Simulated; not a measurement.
Q: Neutral moscovium is in [Rn] 5f14 6d10 7s2 7p3. Calculated with a radial shooting solver on a logarithmic mesh with Libxc functionals: scalar-relativistic Kohn-Sham, PBEsol, spin-polarised, spherical densities, finite nucleus; Fermi nuclear charge, rms radius of each element as measured or else 0.836 A^(1/3) + 0.57 fm. Open shells are filled with parallel spins first. One electron is removed from 7s, 6d, 7p, 6p in turn, with full relaxation. Which removal costs least, and what does each cost?

A: 7p 7.970 eV; 7s 21.772 eV; 6d 26.614 eV; 6p 91.980 eV. The 7p electron leaves first.

Cost: 5 timed runs behind this took 0.3 to 2.7 s of wall time each (median 0.32 s), on one thread (processor not recorded).
